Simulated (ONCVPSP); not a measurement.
# Pseudopotential generation for copper (Cu): ONCV, LDA (Perdew-Zunger), fully relativistic.

```json
{"Element": "Cu (Z = 29)", "Generator": "ONCVPSP 4.0.1", "Type": "optimised norm-conserving Vanderbilt (ONCV)", "Functional": "LDA (Perdew-Zunger)", "Relativity": "fully relativistic", "Frozen core": "[Ne]", "Valence charge": "19", "Reference configuration": "3s2 3p6 3d8 (charge +3)", "Partial waves": "3s: rc 1.15 bohr, ncon 3, nbas 8, qcut 11.9 1/bohr, 1 projector; 3p: rc 0.85 bohr, ncon 4, nbas 9, qcut 17.9 1/bohr, 2 projectors, debl 1.5 Ha; 3d: rc 0.75 bohr, ncon 3, nbas 7, qcut 12.5 1/bohr, 2 projectors, debl 3 Ha", "Local potential": "polynomial inside 0.70 bohr (lpopt 5, dvloc0 2 Ha)", "Core correction": "Teter function, fcfact 4.75, rcfact 1.45"}
```

Open shells are filled in proportion to 2j + 1.

In the p channel the program set the typed energies aside and used -4.293, 0.250 Ha (j = l + 1/2; the other j can differ).

All-electron outer shells of the reference configuration (LDA (Perdew-Zunger), scalar-relativistic, ld1.x):

| shell | level (eV) | outermost node (bohr) | outermost maximum (bohr) |
| --- | --- | --- | --- |
| 3s | -160.16 | 0.29 | 0.61 |
| 3p | -117.73 | 0.26 | 0.62 |
| 3d | -49.25 | – | 0.58 |

Calculated quality:

```json
{
  "Ghost test": "no bound ghost flagged; no localised positive-energy state flagged",
  "Largest excitation error": "+1001 meV (all-electron minus pseudo) for 3s2 3p6 3d9 4s2, out of 4 test configurations",
  "rms error of d²Exc/dni dnj": "12.44 mHa without and 8.59 mHa with the model core"
}
```

Generation and tests took about 9.1 s on one core of a shared server CPU.
